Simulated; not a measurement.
Md LXXVIII, configuration [Ar] 3d6. Method: scalar-relativistic Kohn-Sham, PBE, spin-polarised, spherical densities, finite nucleus; open shells are filled with parallel spins first (spin-orbit coupling, left out, can overturn this in heavy ions); Fermi nuclear charge, rms radius 5.89 fm (estimated from 0.836 A^(1/3) + 0.57 fm); computed with a radial shooting solver on a logarithmic mesh with Libxc functionals.

Local quantities along the radius. ELF = 1/(1 + alpha^2) is the electron localisation function; alpha = (tau - tau_W)/tau_unif compares the Pauli kinetic energy density with that of the uniform gas (summed over spins). tau is taken from the large components.

r (bohr)     ELF    alpha
0.0009966  1.000  0.01886
0.001124   1.000  0.02035
0.001257   1.000  0.02197
0.001417   0.999  0.02401
0.001585   0.999  0.02627
0.001787   0.999  0.02917
0.001999   0.999  0.03243
0.002254   0.999  0.03670
0.002521   0.998  0.04161
0.002842   0.998  0.04818
0.003179   0.997  0.05593
0.003585   0.996  0.06659
0.004009   0.994  0.07950
0.004521   0.991  0.09779
0.005056   0.986   0.1206
0.005701   0.977   0.1540
0.006428   0.961   0.2005
0.00719    0.936   0.2609
0.008106   0.890   0.3513
0.009067   0.820   0.4682
0.01022    0.711   0.6369
0.01143    0.588   0.8363
0.01289    0.463    1.077
0.01442    0.379    1.281
0.01626    0.337    1.403
0.01819    0.345    1.378
0.0205     0.402    1.219
0.02293    0.493    1.014
0.02586    0.605   0.8073
0.02892    0.695   0.6620
0.03261    0.758   0.5656
0.03648    0.781   0.5297
0.04113    0.766   0.5527
0.046      0.705   0.6467
0.05186    0.578   0.8539
0.05801    0.430    1.152
0.06541    0.317    1.468
0.07375    0.303    1.516
0.08249    0.386    1.261
0.093      0.547   0.9107
0.104      0.686   0.6771
0.1173     0.773   0.5415
0.1312     0.805   0.4925
0.1479     0.798   0.5028
0.1654     0.753   0.5723
0.1865     0.647   0.7381
0.2086     0.478    1.045
0.2352     0.253    1.719
0.2631     0.094    3.097
0.2967     0.022    6.734
0.3318     0.004    16.15
0.3741     0.000    49.19
0.4185     0.000    167.0
0.4718     0.000    768.4

On this mesh the ELF has minima near r = 0.016, 0.074 bohr, which separate the shells, and maxima near 0.036 (0.78), 0.13 (0.80).

Run time: the calculation behind this took 0.17 s of wall time on one thread (processor not recorded).
